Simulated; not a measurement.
`C[B](C)[ZnH]` → `[CH2]` (triplet) + `C[BH][ZnH]`  (formal loss of a carbene)

Calculated with an electronic-structure code (gas phase, PBE0-D4/def2-TZVP geometries, no zero-point term in ΔE). CCSD(T)/CBS is the MP2 limit (def2-TZVPP, def2-QZVPP) plus CCSD(T) − MP2 in def2-TZVPP, frozen cores. This one scheme is used for every species. Functionals use def2-TZVPP. Triplets are unrestricted, without spin–orbit coupling. Scalar relativity is left out up to krypton.

| species | CAM-B3LYP-D4 energy (Eh) |
| --- | --- |
| `C[B](C)[ZnH]` | -1884.72825 |
| `[CH2]` (triplet) | -39.14166 |
| `C[BH][ZnH]` | -1845.40399 |

Problem. Work out ΔE.

Solution. ΔE = (-39.14166) + (-1845.40399) − (-1884.72825) = 0.18260 Eh = +479.4 kJ/mol. CCSD(T)/CBS gives +482.6 kJ/mol.

Largest T1 diagnostic among the species: 0.014.

In def2-TZVPP, CCSD(T) changes the Hartree–Fock value by +143.7 kJ/mol (the triples alone add +12.3 kJ/mol) and MP2 by +158.5 kJ/mol. At CCSD(T), def2-SVP lies −20.6 kJ/mol from the extrapolated value and def2-TZVPP −12.5 kJ/mol.

Wall-clock times of runs on species here (3 to 11 atoms): CCSD(T)/def2-SVP single point, 0.46 s on 2 threads; PBE0-D4/def2-TZVP vibrational analysis (3 runs), 1.9 s to 2.2 min each on 2 to 4 threads. They ran on AMD EPYC 7R13 or Arm Neoverse V1 (where recorded). Some hosts were shared, and the program was a development build.
